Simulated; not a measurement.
One start relaxed at several levels (unnamed code in def2-TZVP; the program runs unrestricted): NiO, multiplicity 3.

```xyz
2

Ni     0.0209    -0.0046    -0.8323
O     -0.0209     0.0046     0.8323
```
Charge 0, spin multiplicity 3.

Bonds are judged by distance (1.2 times the sum of covalent radii, 1.32 for bridging hydrogen, 1.5 where pieces are held stiffly; atoms across a flat four-ring of two O, N, S or halogen bridges, and doubly bridged s-block atoms, are not joined).

The multiplicity alone is fixed; the levels may sit in different spatial states.

```
level         first stationary point  lowering from it (kcal/mol)  final structure  point group  Ni–O bonds (Å)  lowest mode (cm⁻¹)  rough cost (core-s, shared machine)
------------  ----------------------  ---------------------------  ---------------  -----------  --------------  ------------------  -----------------------------------
PBE                          minimum                          0.0       same bonds          C∞v           1.631                 839                                   30
r2SCAN                       minimum                          0.0       same bonds          C∞v           1.615                 878                                   70
B3LYP (VWN5)                 minimum                          0.0       same bonds          C∞v           1.626                 862                                   30
PBE0                         minimum                          0.0       same bonds          C∞v           1.613                 890                                   30
```

No other multiplicity that converged ends lower.
PBE: At the end point <S²> = 2.01.
r2SCAN: At the end point <S²> = 2.02.
B3LYP (VWN5), PBE0: At the end point <S²> = 2.04.
